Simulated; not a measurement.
All-electron atom: Cf in [Rn] 5f10 7s2.

Method: Dirac Kohn-Sham, LDA (Slater exchange, Perdew-Wang correlation), spin-unpolarised, spherical densities, finite nucleus; open shells are shared between the two j in proportion to 2j + 1; Fermi nuclear charge, rms radius 5.84 fm (estimated from 0.836 A^(1/3) + 0.57 fm); computed with a radial shooting solver on a logarithmic mesh with Libxc functionals.

Energy parts (eV):
part                       energy
total                  -899593.70
kinetic                1141382.62
electron-nucleus      -2359501.40
Hartree                 332757.78
exchange-correlation    -14232.71

Orbitals (lengths in bohr, moments of r in powers of bohr):
| orbital | occ. | eigenvalue (eV) | <r^4> | <1/r> | <r> |
|---|---|---|---|---|---|
| 1s1/2 | 2 | -135010.0 | 1.395e-07 | 137.6 | 0.01241 |
| 2s1/2 | 2 | -25841.94 | 0.00001828 | 35.34 | 0.05120 |
| 2p1/2 | 2 | -25016.64 | 0.00001019 | 35.39 | 0.04102 |
| 2p3/2 | 4 | -19756.32 | 0.00002158 | 24.53 | 0.05209 |
| 3s1/2 | 2 | -6652.114 | 0.0006489 | 12.76 | 0.1337 |
| 3p1/2 | 2 | -6265.917 | 0.0005416 | 12.69 | 0.1250 |
| 3p3/2 | 4 | -5034.042 | 0.0009333 | 9.804 | 0.1448 |
| 3d3/2 | 4 | -4419.644 | 0.0005804 | 9.712 | 0.1244 |
| 3d5/2 | 6 | -4179.093 | 0.0006752 | 9.170 | 0.1301 |
| 4s1/2 | 2 | -1753.873 | 0.01277 | 5.479 | 0.2889 |
| 4p1/2 | 2 | -1574.705 | 0.01274 | 5.377 | 0.2859 |
| 4p3/2 | 4 | -1243.154 | 0.02071 | 4.383 | 0.3242 |
| 4d3/2 | 4 | -957.8510 | 0.02091 | 4.212 | 0.3184 |
| 4d5/2 | 6 | -898.3223 | 0.02379 | 4.020 | 0.3295 |
| 4f5/2 | 6 | -522.0485 | 0.02276 | 3.778 | 0.3132 |
| 4f7/2 | 8 | -505.7295 | 0.02421 | 3.706 | 0.3185 |
| 5s1/2 | 2 | -399.4794 | 0.2119 | 2.483 | 0.5898 |
| 5p1/2 | 2 | -326.1120 | 0.2462 | 2.373 | 0.6083 |
| 5p3/2 | 4 | -241.2931 | 0.4066 | 1.993 | 0.6895 |
| 5d3/2 | 4 | -133.4575 | 0.6412 | 1.773 | 0.7578 |
| 5d5/2 | 6 | -120.8583 | 0.7443 | 1.696 | 0.7859 |
| 6s1/2 | 2 | -56.0419 | 5.281 | 1.031 | 1.306 |
| 6p1/2 | 2 | -34.4345 | 8.767 | 0.9110 | 1.460 |
| 6p3/2 | 4 | -21.4587 | 18.60 | 0.7407 | 1.745 |
| 5f5/2 | 4.28571 | -5.0533 | 8.037 | 1.151 | 1.182 |
| 7s1/2 | 2 | -4.1817 | 474.9 | 0.3218 | 3.892 |
| 5f7/2 | 5.71429 | -3.4352 | 11.05 | 1.109 | 1.237 |

The highest occupied level is 5f7/2 at -3.435 eV. Summed over all electrons, <r^2> = 90.35 bohr^2, which gives a Langevin (diamagnetic) susceptibility term of -71.6 x 10^-6 cm^3/mol. The density falls to 0.001 e/bohr^3 at r = 5.06 bohr. The electron density at the nucleus is 1.023e+07 e/bohr^3.

Cost: the run behind this took 0.27 s on one thread (processor not recorded).
